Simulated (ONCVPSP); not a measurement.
Building the ONCV potential for W (PBEsol, scalar-relativistic).

ONCVPSP 4.0.1 input, shortened (lines: element, Z, core and valence counts, functional; n l f; lmax; l rc ep ncon nbas qcut; lloc lpopt rc5 dvloc0; l nproj debl; icmod fcfact rcfact), PBEsol, scalar-relativistic:

```
  W 74.00   10    4  -116133      upf
    1    0    2.00
    2    0    2.00
    2    1    6.00
    3    0    2.00
    3    1    6.00
    3    2   10.00
    4    0    2.00
    4    1    6.00
    4    2   10.00
    4    3   14.00
    5    0    2.00
    5    1    6.00
    5    2    4.00
    6    0    2.00
    2
    0    1.95    0.00    4    7    5.50
    1    1.65    0.00    3    8    9.40
    2    2.25    0.00    4    8    7.10
    4    5    1.40    0.00
    0    2    1.00
    1    2    3.00
    2    2    0.70
    3    3.25    1.40
```

All-electron outer shells of the reference configuration (PBEsol, scalar-relativistic, ld1.x):

```json
{"shell": "5s", "level (eV)": "-79.11", "outermost node (bohr)": "0.53", "outermost maximum (bohr)": "0.96"}
{"shell": "5p", "level (eV)": "-43.22", "outermost node (bohr)": "0.57", "outermost maximum (bohr)": "1.09"}
{"shell": "4f", "level (eV)": "-33.24", "outermost node (bohr)": "–", "outermost maximum (bohr)": "0.43"}
{"shell": "6s", "level (eV)": "-5.75", "outermost node (bohr)": "1.28", "outermost maximum (bohr)": "2.64"}
{"shell": "5d", "level (eV)": "-4.51", "outermost node (bohr)": "0.63", "outermost maximum (bohr)": "1.49"}
```

Question: Estimate the cutoffs (Ha) at which the residual kinetic energy of the hardest occupied pseudo-wave falls to 1 and 0.1 mHa per electron.

Answer: 27 Ha and 32 Ha.

Question: What does a ghost test show?

Answer: No bound ghost flagged; no localised positive-energy state flagged.

Question: Which valence shell sets the plane-wave cutoff?

Answer: 5p: 27 Ha for 1 mHa per electron, against 15 Ha for 5d.

Question: Tests: 5s2 5p6 5d4 6s1; 5s2 5p6 5d4 6s0; 5s2 5p6 5d3 6s0; 5s2 5p6 5d4 6s1 6p1. Which has the largest error in its energy relative to the reference configuration, and how large is it?

Answer: 5s2 5p6 5d3 6s0, with -21 meV (all-electron minus pseudo) on +50.03 eV.

Time and hardware: the ONCVPSP run behind this took 5.2 s on one thread (processor not recorded).
